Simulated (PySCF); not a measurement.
C₃H₈Si, singlet, geometry from GFN2-xTB, atoms displaced at random by about 0.08 Å a coordinate.

Input for PySCF:
```python
from pyscf import gto, scf, dft

mol = gto.Mole()
mol.atom = '''
    Si    0.43118859   -0.44562221    0.50331292
    C     1.79956666    0.18601095   -0.53918074
    C    -1.12854028    0.01210569   -0.36397129
    C    -2.22173616    0.72490449   -0.04315432
    H     0.58496333   -1.87383209    0.63492374
    H     0.59401141    0.26522551    1.78496526
    H     2.12582217    1.45079949   -0.84111880
    H     2.90095906    0.03011694    0.06938044
    H     1.99336923   -0.25834020   -1.49694736
    H    -1.27015805   -0.43678080   -1.47802645
    H    -3.08741029    0.93865716   -0.59390220
    H    -2.16402830    1.13700286    1.04613937
'''
mol.basis = '6-31g'
mol.verbose = 4
mol.build()

mf = dft.RKS(mol)
mf.xc = 'tpss'
mf.kernel()
g = mf.nuc_grad_method()
grad = g.kernel()
```

**Question.** What nuclear repulsion energy does TPSS/6-31G, gradient (PySCF) give?

**Answer.** 153.1809 Eh

**Question.** What dipole moment does TPSS/6-31G, gradient give?

**Answer.** 0.44 D

**Question.** What Mulliken (on the basis functions themselves) charges in atom order does TPSS/6-31G, gradient give?

**Answer.** Si1 0.72, C2 -0.68, C3 -0.37, C4 -0.28, H5 -0.11, H6 -0.12, H7 0.12, H8 0.13, H9 0.18, H10 0.12, H11 0.15, H12 0.12

**Question.** Give the HOMO-LUMO gap at the level TPSS/6-31G, gradient.

**Answer.** 5.68 eV

**Question.** Predict the HOMO energy from TPSS/6-31G, gradient.

**Answer.** -6.48 eV

**Question.** Roughly what does it cost on one core?

**Answer.** about 17 core-seconds (a rough figure).
